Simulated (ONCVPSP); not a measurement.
Building the ONCV potential for gallium (Ga) (PW91, scalar-relativistic).

Ga, optimised norm-conserving Vanderbilt (ONCV), made with ONCVPSP 4.0.1 (PW91, scalar-relativistic). Core [Ne] 3s2, reference 3p6 3d10 (charge +3). Waves: s scattering state at 0.08 Ha: rc 0.90 bohr, ncon 5, nbas 8, qcut 5.7 1/bohr, 2 projectors, debl 0.9 Ha; 3p: rc 0.65 bohr, ncon 3, nbas 6, qcut 11.7 1/bohr, 2 projectors, debl 3.8 Ha; 3d: rc 0.70 bohr, ncon 5, nbas 8, qcut 11.4 1/bohr, 1 projector. Local part: polynomial inside 0.45 bohr (lpopt 5, dvloc0 2 Ha). Core correction: Teter function, fcfact 5.5, rcfact 1.3.

Problem. Does the generator finish with these settings?

Solution. No. ONCVPSP 4.0.1 stopped with "optimize: ERROR ps0norm > uunorm, code will stop": the continuity conditions at rc already need more norm inside rc than the all-electron wave has, so norm conservation cannot be met. It happened in the s channel.

Run time: the ONCVPSP run behind this lasted 0.45 s of wall time on one thread (processor not recorded).
